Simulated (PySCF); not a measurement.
Compound: C₃H₉FO₂Si₂.
Atom-mapped SMILES: `[F:1]/[CH:2]=[CH:3]\[O:4][SiH2:5][O:6][CH2:7][SiH3:8]` (hydrogens: H9 on C2; H10 on C3; H11, H12 on Si5; H13, H14 on C7; H15, H16, H17 on Si8)

Computed, not measured: PySCF, TDDFT B3LYP/def2-SVPD, vertical, gas phase, core orbitals frozen in the response. The structure is a single GFN2-xTB conformer in the gas phase; no vibrational or solvent corrections. Torsions of this conformer, `[F:1]/[CH:2]=[CH:3]\[O:4][SiH2:5][O:6][CH2:7][SiH3:8]`: C2–C3–O4–Si5 0°, C3–O4–Si5–O6 180°, O4–Si5–O6–C7 179°, Si5–O6–C7–Si8 -173°.

Broadening: Gaussians 0.5 eV wide at half height, area fixed by f = 4.319×10⁻⁹ ∫ε dν̃. The width is an assumption, not a result. The curve ends short of the highest state used, and states not computed would add to its high-energy end.

| λ (nm) | ε (L mol⁻¹ cm⁻¹) |
| --- | --- |
| 190.6 | 814 |
| 191.9 | 631 |
| 193.2 | 542 |
| 194.5 | 515 |
| 195.9 | 527 |
| 197.2 | 557 |
| 198.5 | 593 |
| 199.9 | 627 |
| 201.2 | 649 |
| 202.5 | 660 |
| 203.9 | 659 |
| 205.2 | 648 |
| 206.5 | 629 |
| 207.9 | 605 |
| 209.2 | 580 |
| 210.5 | 555 |
| 211.8 | 529 |
| 213.2 | 500 |
| 214.5 | 472 |
| 215.8 | 442 |
| 217.2 | 408 |
| 218.5 | 373 |
| 219.8 | 336 |
| 221.2 | 295 |
| 222.5 | 257 |
| 223.8 | 220 |
| 225.2 | 183 |
| 226.5 | 151 |
| 227.8 | 122 |
| 229.1 | 97 |
| 230.5 | 75 |
| 231.8 | 57 |
| 233.1 | 43 |
| 234.5 | 31 |
| 235.8 | 23 |
| 237.1 | 17 |
| 238.5 | 11 |
| 239.8 | 8 |
| 241.1 | 6 |
| 242.5 | 4 |
| 243.8 | 2 |
| 245.1 | 2 |
| 246.4 | 1 |
| 247.8 | 1 |

Task: Locate the maxima and give the states behind the curve.

Result: 203 nm (6.11 eV), ε about 660, made up of S1 (13%) and S2 (85%) (ε in L mol⁻¹ cm⁻¹; maxima over ε = 5, shares over 10%). At its high-energy end, 6.51 eV, the curve is still rising (ε about 840, from S2, S3, S5, S7 and S8). The states used: S1 5.75 eV (f 0.0065); S2 6.15 eV (f 0.011); S3 6.66 eV (f 0.0040); S4 6.88 eV (f 0.0008); S5 6.92 eV (f 0.015); S6 7.01 eV (f 0.0011); S7 7.09 eV (f 0.163); S8 7.11 eV (f 0.168).

Task: What would ε be at 6.11 eV, the highest of these maxima, with half the width (0.25 eV)?

Result: About 1070 L mol⁻¹ cm⁻¹ against 661, a factor of about 1.6; a lone state at its own centre would give exactly 2.

Task: Coming from long wavelengths, where does ε first pass 100 L mol⁻¹ cm⁻¹?

Result: At about 229 nm (5.42 eV), 0.34 eV below S1.

Task: On this curve, what absorbance would a 10⁻⁵ mol/L sample give at 193 nm over a 1 cm path?

Result: 193 nm is 6.424 eV, where ε is about 550 L mol⁻¹ cm⁻¹, so A = ε c l ≈ 0.0055 (Beer–Lambert, with the gas-phase spectrum and the assumed width).

On Intel Xeon at 2.50 GHz, one thread (shared host), this took 2.2 min of wall time and 0.98 GiB of memory at its peak.
